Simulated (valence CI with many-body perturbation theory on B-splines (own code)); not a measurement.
Values are calculated unless marked as measured or tabulated.
Energy levels of Fl83+

Level of theory: relativistic CI+MBPT: three valence electrons over a frozen Dirac-Fock core [Ar] 3d10, radial functions for each j: 11 s, 11 p, 9 d, 7 f, 5 g, 2 h, 1 i, with the one-electron correlation potential Σ1, the two-electron term Σ2, the three-electron term Σ3, Breit, model QED; selected CI, second order for the rest (own B-spline code, finite nucleus).

No measured spectrum was set against this ion. As an estimate, large intervals hold to a few tenths of a per cent, small ones and those within an open d or f shell to about a per cent. The start configuration was taken from a lighter ion of the sequence.

Levels 1 to 45 of 69, with energies above the lowest level, (4s^2 4p1/2) J=1/2. "Leading %" is the weight of the configuration and term that name the level; weights of strongly mixed levels are sums over their largest components and can fall short. In the jj column 3d3/2^4 stands for four electrons in 3d with j = 3/2.

```tsv
No.	Configuration	Term	J	E (eV)	Leading %	Second component	Leading jj	g
1	4s2 4p	2P°	1/2	0.0	100		4s^2 4p1/2 (100 %)	0.642
2	4s 4p2	4P	1/2	215.7	47	33 % 4s 4p2 2S	4s 4p1/2^2 (100 %)	2.013
3	4s2 4p	2P°	3/2	1073.9	100		4s^2 4p3/2 (100 %)	1.318
4	4s 4p2	4P	3/2	1262.1	87	11 % 4s 4p2 2D	4s 4p1/2 4p3/2 (100 %)	1.605
5	4s 4p2	2D	5/2	1278.7	65	34 % 4s 4p2 4P	4s 4p1/2 4p3/2 (100 %)	1.320
6	4s 4p2	2D	3/2	1298.5	54	39 % 4s 4p2 2P	4s 4p1/2 4p3/2 (96 %)	1.019
7	4s 4p2	2P	1/2	1301.7	68	32 % 4s 4p2 4P	4s 4p1/2 4p3/2 (100 %)	1.307
8	4s2 4d	2D	3/2	1390.8	95		4s^2 4d3/2 (95 %)	0.793
9	4p3	2P°	3/2	1513.5	47	26 % 4p3 2D°	4p1/2^2 4p3/2 (94 %)	1.303
10	4s 4p 4d	4F°	3/2	1562.7	75	19 % 4s 4p 4d 2D°	4s 4p1/2 4d3/2 (98 %)	0.515
11	4s2 4d	2D	5/2	1576.2	99		4s^2 4d5/2 (99 %)	1.187
12	4s 4p 4d	2F°	5/2	1579.3	37	37 % 4s 4p 4d 4F°	4s 4p1/2 4d3/2 (100 %)	1.003
13	4s 4p 4d	4D°	1/2	1603.1	52	42 % 4s 4p 4d 2P°	4s 4p1/2 4d3/2 (100 %)	0.425
14	4s 4p 4d	2P°	3/2	1608.3	33	26 % 4s 4p 4d 4D°	4s 4p1/2 4d3/2 (96 %)	1.223
15	4s 4p 4d	4P°	5/2	1765.9	38	32 % 4s 4p 4d 4D°	4s 4p1/2 4d5/2 (100 %)	1.347
16	4s 4p 4d	2F°	7/2	1779.8	42	36 % 4s 4p 4d 4F°	4s 4p1/2 4d5/2 (99 %)	1.224
17	4s 4p 4d	2F°	5/2	1790.1	50	24 % 4s 4p 4d 2D°	4s 4p1/2 4d5/2 (99 %)	1.033
18	4s 4p 4d	2P°	3/2	1792.6	40	31 % 4s 4p 4d 2D°	4s 4p1/2 4d5/2 (99 %)	1.121
19	4p2 4d	2D	3/2	1808.8	43	32 % 4p2 4d 4F	4p1/2^2 4d3/2 (99 %)	0.780
20	4s2 4f	2F°	5/2	1889.9	99		4s^2 4f5/2 (99 %)	0.844
21	4s2 4f	2F°	7/2	1951.7	99		4s^2 4f7/2 (99 %)	1.131
22	4p2 4d	2D	5/2	2010.0	36	18 % 4p2 4d 4D	4p1/2^2 4d5/2 (97 %)	1.183
23	4s 4p 4f	4G	5/2	2076.8	67	11 % 4s 4p 4f 2F	4s 4p1/2 4f5/2 (99 %)	0.693
24	4s 4p 4f	2G	7/2	2091.4	37	36 % 4s 4p 4f 4G	4s 4p1/2 4f5/2 (99 %)	0.984
25	4s 4p 4f	2D	5/2	2100.1	31	25 % 4s 4p 4f 2F	4s 4p1/2 4f5/2 (99 %)	1.057
26	4s 4p 4f	4F	3/2	2100.7	46	42 % 4s 4p 4f 2D	4s 4p1/2 4f5/2 (100 %)	0.650
27	4s 4p 4f	4D	7/2	2142.3	39	28 % 4s 4p 4f 4F	4s 4p1/2 4f7/2 (100 %)	1.219
28	4s 4p 4f	2G	9/2	2157.0	42	32 % 4s 4p 4f 4G	4s 4p1/2 4f7/2 (100 %)	1.173
29	4s 4p 4f	2G	7/2	2161.5	43	28 % 4s 4p 4f 2F	4s 4p1/2 4f7/2 (99 %)	1.047
30	4s 4p 4f	2D	5/2	2164.4	42	29 % 4s 4p 4f 2F	4s 4p1/2 4f7/2 (97 %)	1.067
31	4p2 4f	2F°	5/2	2320.0	42	29 % 4p2 4f 4G°	4p1/2^2 4f5/2 (100 %)	0.842
32	4s 4p2	4P	5/2	2344.7	65	35 % 4s 4p2 2D	4s 4p3/2^2 (100 %)	1.445
33	4s 4p2	2S	1/2	2374.8	67	21 % 4s 4p2 4P	4s 4p3/2^2 (100 %)	1.962
34	4s 4p2	2P	3/2	2379.8	57	32 % 4s 4p2 2D	4s 4p3/2^2 (100 %)	1.187
35	4p2 4f	2F°	7/2	2386.0	38	17 % 4p2 4f 4F°	4p1/2^2 4f7/2 (100 %)	1.130
36	4p3	4S°	3/2	2578.0	54	44 % 4p3 2D°	4p1/2 4p3/2^2 (98 %)	1.447
37	4p3	2D°	5/2	2580.5	92		4p1/2 4p3/2^2 (92 %)	1.179
38	4p3	2P°	1/2	2595.5	95		4p1/2 4p3/2^2 (95 %)	0.650
39	4s 4p 4d	4D°	3/2	2652.8	45	33 % 4s 4p 4d 4P°	4s 4p3/2 4d3/2 (100 %)	1.257
40	4s 4p 4d	4P°	1/2	2653.5	82	16 % 4s 4p 4d 4D°	4s 4p3/2 4d3/2 (100 %)	2.179
41	4s 4p 4d	4D°	5/2	2654.3	42	25 % 4s 4p 4d 4F°	4s 4p3/2 4d3/2 (96 %)	1.210
42	4s 4p 4d	2F°	7/2	2661.5	46	42 % 4s 4p 4d 4F°	4s 4p3/2 4d3/2 (99 %)	1.198
43	4s 4p 4d	2D°	3/2	2683.4	58	17 % 4s 4p 4d 4P°	4s 4p3/2 4d3/2 (98 %)	0.982
44	4s 4p 4d	2F°	5/2	2689.4	63	16 % 4s 4p 4d 2D°	4s 4p3/2 4d3/2 (97 %)	0.953
45	4s 4p 4d	2P°	1/2	2692.9	69	23 % 4s 4p 4d 4D°	4s 4p3/2 4d3/2 (96 %)	0.580
```

The ionisation energy to 4s2 1S_0 of the next ion comes out as 8203 eV. All 69 levels together are meant to be complete up to 3085.7 eV.

The run behind this took 83 s of wall time on one thread of Intel Xeon 6975P-C (Granite Rapids). The host was shared with other jobs, which can slow a run.
